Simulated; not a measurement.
Calculated with an electronic-structure code (gas phase, PBE0-D4/def2-TZVP geometries, no zero-point term in ΔE). CCSD(T)/CBS adds triple-zeta CCSD(T) − MP2 to the extrapolated MP2 energy (def2 sets, frozen cores). DFT in def2-TZVPP. B3LYP here is the variant with VWN-RPA as its local correlation; programs differ in this. def2 core potentials past Kr. For In outer-core shells are correlated without core-valence functions, which leaves a few kJ/mol of doubt a bond. One conformer a species, not always the lowest.

Consider the ligand exchange at the In–C bond: `OC=C=[CH][InH2]` + `CC(C)(C)N` → `CC(C)(C)[NH][InH2]` + `C=C=CO`.

CCSD(T)/CBS gives -27.2 kJ/mol.

Question: Another level gave -16.1 kJ/mol. Which?
A. HF/def2-TZVPP
B. B3LYP/def2-TZVPP
C. LDA (SPW92)/def2-TZVPP
D. PBE-D4/def2-TZVPP

Answer: B. B3LYP -16.1, PBE-D4 -21.1, LDA (SPW92) -26.3, HF/def2-TZVPP -7.4 kJ/mol.

Largest T1 diagnostic among the species: 0.014.

From BLYP to BHLYP (50 % exact exchange), in def2-TZVPP and without D4, ΔE moves by +4.8 kJ/mol. In def2-TZVPP, CCSD(T) changes the Hartree–Fock value by −15.9 kJ/mol (the triples alone add −2.5 kJ/mol) and MP2 changes it by −14.7 kJ/mol. The D4 term adds −6.6 kJ/mol with B3LYP and −3.8 kJ/mol with PBE0; it sums over pairs of atoms, weighted by their polarisabilities, and B3LYP, whose exchange is more repulsive, gets the larger term.

CCSD(T)/CBS has its own doubt, a few kJ/mol and more with outer-core shells, so smaller differences from it don't rank the levels.

Wall-clock times of runs on species here (8 to 18 atoms): PBE-D4/def2-TZVPP single point (4 runs), 2.2 to 5.5 s each on 2 to 4 threads, plus one NVIDIA H100 GPU for one of the runs; PBE0-D4/def2-TZVP vibrational analysis (3 runs), 76 s to 5.1 min each on 2 to 4 threads. They ran on Arm Neoverse V1 or Arm Neoverse V2 (where recorded). Some hosts and some GPUs were shared with other jobs. The program was a development build.
